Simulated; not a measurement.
Consider the ligand exchange at the Si–N bond: `[SiH3]NC[SiH2]Cl` + `OB[SiH3]` → `[SiH3]BO[SiH3]` + `NC[SiH2]Cl`.

Program: an electronic-structure code. Geometries: PBE0-D4/def2-TZVP. ΔE: electronic, gas phase. CCSD(T)/CBS adds triple-zeta CCSD(T) − MP2 to the extrapolated MP2 energy (def2 sets, frozen cores). Functionals use def2-TZVPP. Each species was taken in one conformer, which may not be the lowest.

```json
{"species": "`[SiH3]NC[SiH2]Cl`", "ωB97M-V energy (Eh)": "-1136.86684"}
{"species": "`OB[SiH3]`", "ωB97M-V energy (Eh)": "-392.57372"}
{"species": "`[SiH3]BO[SiH3]`", "ωB97M-V energy (Eh)": "-683.28056"}
{"species": "`NC[SiH2]Cl`", "ωB97M-V energy (Eh)": "-846.17386"}
```

(1) Work out ΔE.

Largest T1 diagnostic among the species: 0.014.

Answers

(1) ΔE = (-683.28056) + (-846.17386) − (-1136.86684) − (-392.57372) = -0.01386 Eh = -8.7 kcal/mol. CCSD(T)/CBS gives -9.1 kcal/mol.

From PBE to PBE0 (25 % exact exchange), in def2-TZVPP and without D4, ΔE moves by −0.7 kcal/mol. At CCSD(T), def2-SVP lies +2.5 kcal/mol from the extrapolated value and def2-TZVPP +0.2 kcal/mol.

Wall times of runs on species here (8 to 13 atoms): CCSD(T)/def2-SVP single point (4 runs), 1.1 to 8 s each; CCSD(T)/def2-TZVPP single point (4 runs), 23 s to 9.7 min each. They ran on 2 to 4 threads of various Arm Neoverse and Intel Xeon processors. The hosts were shared, and the program was a development build.
